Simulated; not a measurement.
Harmonic frequencies (cm⁻¹) at PBE0-D4/def2-TZVP from the program: 28, 96, 138, 164, 194, 484, 488, 526, 626, 658, 669, 699, 749, 879, 890, 909, 956, 1276, 1445, 1449, 2174, 2211, 2217, 2222, 3054, 3139, 3147.

Each molecule was computed in one conformer, which needn't be the lowest.

**Question.** Which molecule is it?
A. `[CH2][N](C)[InH][Cl]`•
B. `[SiH2]N([SiH3])[SiH2]Cl`•
C. `C[SiH2]S[SiH2]`•
D. `C[B]CC`•

**Answer.** C.

Wall times of runs on species here: PBE0-D4/def2-TZVP vibrational analysis (4 runs), 79 s to 4.9 min each. They ran on 2 to 3 threads of AMD EPYC 7R13 (where recorded), plus one NVIDIA H100 GPU for 3 of the runs. Some shared hosts and GPUs; development build.
